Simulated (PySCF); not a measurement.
Levels of Mt¹⁰⁴⁺ from EOM-EA-GCCSD

Reference: closed-shell Mt¹⁰⁵⁺, [He] 2s2; one electron is added. Calculated with PySCF 2.14, two-component X2C-1e with screened spin-orbit coupling, an even-tempered Gaussian basis (16 s from 31 bohr⁻², ratio 2.6; 14 p from 41 bohr⁻², ratio 2.6; 7 d from 42 bohr⁻², ratio 2.8; 4 f from 770 bohr⁻², ratio 2.8); frozen nothing; the 24 highest virtual spinors dropped; of the others 56 kept and the rest restored at second order. No Breit or QED terms. Binding energies in eV.

| level | Koopmans | second order | EOM-CCSD |
| --- | --- | --- | --- |
| 2p1/2 | 49415.6 | 49413.6 | 49407.7 |
| 2p3/2 | 39561.9 | 39563.5 | 39563.5 |

For comparison, the ionisation energy of Mt¹⁰⁴⁺ is 49400 ± 600 eV (theoretical estimate listed by NIST; NIST Atomic Spectra Database, ionization energies).

Only part of the computed levels is shown.
